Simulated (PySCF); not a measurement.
Isomers of C5H10OSi, from PBE0-D3(BJ)/def2-SVP geometry optimisation, gas phase in PySCF. One conformer each, no zero-point energy, no frequencies.

Task: Which is lowest in electronic energy at this level?
A. `[CH2:1]=[CH:2]/[CH:3]=[CH:4]/[CH2:5][O:6][SiH3:7]` with C1–C2–C3–C4 -179°, C3–C4–C5–O6 132°, C4–C5–O6–Si7 180°: A = 13733, B = 605.1, C = 600.3 MHz, dipole 0.98 D
B. `[CH2:1]=[CH:2]/[CH:3]=[C:4](\[CH3:5])[O:6][SiH3:7]` with C1–C2–C3–C4 179°, C3–C4–O6–Si7 -3°: A = 3335, B = 1210, C = 902.7 MHz, dipole 0.53 D
C. `[CH3:1][O:2][C@@H:3]1[CH:4]=[CH:5][CH2:6][SiH2:7]1` with C1–O2–C3–C4 -171°: A = 4003, B = 1664, C = 1256 MHz, dipole 0.99 D

Result: B. That is `C=C/C=C(\C)O[SiH3]`, 11.0 kcal/mol below the next.

| SMILES | mapped SMILES | E (Eh) | relative (kcal/mol) | relative (kJ/mol) | dipole (D) |
| --- | --- | --- | --- | --- | --- |
| C=C/C=C(\C)O[SiH3] | [CH2:1]=[CH:2]/[CH:3]=[C:4](\[CH3:5])[O:6][SiH3:7] | -560.53343 | 0.0 | 0.0 | 0.53 |
| C=C/C=C/CO[SiH3] | [CH2:1]=[CH:2]/[CH:3]=[CH:4]/[CH2:5][O:6][SiH3:7] | -560.51587 | 11.0 | 46.1 | 0.98 |
| CO[C@@H]1C=CC[SiH2]1 | [CH3:1][O:2][C@@H:3]1[CH:4]=[CH:5][CH2:6][SiH2:7]1 | -560.50874 | 15.5 | 64.8 | 0.99 |

As drawn, the lowest has an Si–O bond, which the highest lacks; the highest has an Si–C bond, which the lowest lacks.

Timing: 3 timed runs behind this (PBE0-D3(BJ)/def2-SVP geometry optimisation; inputs of 17 atoms) needed 56 s to 2.1 min of wall time each, on one thread of Arm Neoverse V2. The hosts were shared, so the times are rough.
